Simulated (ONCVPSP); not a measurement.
**Building the ONCV potential for polonium (Po) (PBE, scalar-relativistic).**

ONCVPSP 4.0.1 input, shortened (lines: element, Z, core and valence counts, functional; n l f; lmax; l rc ep ncon nbas qcut; lloc lpopt rc5 dvloc0; l nproj debl; icmod fcfact rcfact), PBE, scalar-relativistic:

```
  Po 84.00   13    2        4      upf
    1    0    2.00
    2    0    2.00
    2    1    6.00
    3    0    2.00
    3    1    6.00
    3    2   10.00
    4    0    2.00
    4    1    6.00
    4    2   10.00
    4    3   14.00
    5    0    2.00
    5    1    6.00
    5    2   10.00
    6    0    2.00
    6    1    4.00
    1
    0    1.75    0.00    4    8    4.50
    1    2.50    0.00    4    8    2.70
    0    5    1.75    0.00
    0    0    4.00
    1    2    1.00
    2    0.55    0.95
```

All-electron outer shells of the reference configuration (PBE, scalar-relativistic, ld1.x):

```
shell  level (eV)  outermost node (bohr)  outermost maximum (bohr)
   5p     -106.19                   0.47                      0.83
   5d      -33.23                   0.50                      0.99
   6s      -16.91                   0.96                      1.79
   6p       -5.62                   1.11                      2.30
```

**Question.** Does this generation succeed?

**Answer.** No. ONCVPSP 4.0.1 stopped with "ERROR pspot: first pseudo wave function has node, program will stop": the optimised pseudo-wave of the first projector has a node, so the radial equation cannot be inverted for a potential. It happened in the s channel.

The ONCVPSP run behind this lasted 0.18 s of wall time on one thread (processor not recorded).
